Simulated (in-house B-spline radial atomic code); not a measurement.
## RPA and G0W0 on TPSS: Rn VIII (Rn7+)

Configuration [Xe] 4f14 5d10 6s1, highest spin, mean-field start TPSS. Computed with an all-electron radial atomic-structure program (B-spline basis): all electrons, scalar-relativistic (spin-free one-electron X2C), finite nucleus, each spin shell either full or empty, empty states to l = 9 with an (l + 1/2)⁻⁴ tail; G0W0 by contour deformation at full frequency.

Without the two-electron picture change, the correlation of inner shells comes somewhat too large for so heavy an element.

Command:
```bash
python run_gw.py task.json out
```
Settings (radii: box in bohr, nucleus in fm):
```
Z                        86
electrons                79
configuration            [Xe] 4f14 5d10 6s1
hamiltonian              x2c
method                   tpss,tpss
lmax                     9
rms_radius               5.6915
spin_polarised           True
box_radius               8.41
intervals                65
ion_configuration        [Xe] 4f14 5d10
```

Run time, properties included: 17 s on 1 thread of Arm Neoverse N1, with other jobs on the host.

Energies (hartree):

```tsv
term	value
mean-field total	-23550.69068
Hartree-Fock functional on these orbitals	-23545.23196
direct second order	-8.1294
second-order exchange	2.0134
SOSEX correction	1.9114
```

(1) What is the RPA correlation energy, and what remains with SOSEX?

Quasi-particle levels (eV):

```tsv
level	occupied	mean field	Σx - vxc	Σc	QP weight	G0W0
6s up	yes	-98.41	-4.29	?	?	?
5d down	yes	-130.53	-10.46	-0.23	0.963	-141.22
6s down	no	-96.98	9.15	-3.31	0.969	-91.15
```

G0W0 = mean field + (Σx - vxc) + Σc, with Σc (partial-wave tail included) taken at the quasi-particle energy. Only the outer levels were computed. Levels of low weight are left out.

(2) Where does G0W0 put 6s up?

(3) What does it cost to remove one electron (to [Xe] 4f14 5d10) by differences of total energies, each species on its own start (correlation terms add to the Hartree-Fock functional)?

## Answers

(1) RPA gives -7.2457 hartree (-2.5 eV per electron); RPA + SOSEX gives -5.3342, and the second-order doubles -6.1159 hartree (no singles). RPA lacks exchange-type terms and so overcorrelates at short range.

(2) At -105.21 eV, with Σc = -2.51 eV and a quasi-particle weight of 0.975. The tabulated removal energy is 102 ± 2.1 eV (NIST, tabulated theory); the calculation leaves out spin-orbit coupling, Breit and QED terms, and what these don't explain is the method's own error.

(3) TPSS 104.69 eV, Hartree-Fock functional 102.30 eV, + RPA 104.97 eV, + RPA + SOSEX 104.24 eV, + second order 105.51 eV. Tabulated: 102 ± 2.1 eV (NIST, tabulated theory); the calculation leaves out spin-orbit coupling, Breit and QED terms, and what these don't explain is the method's own error.
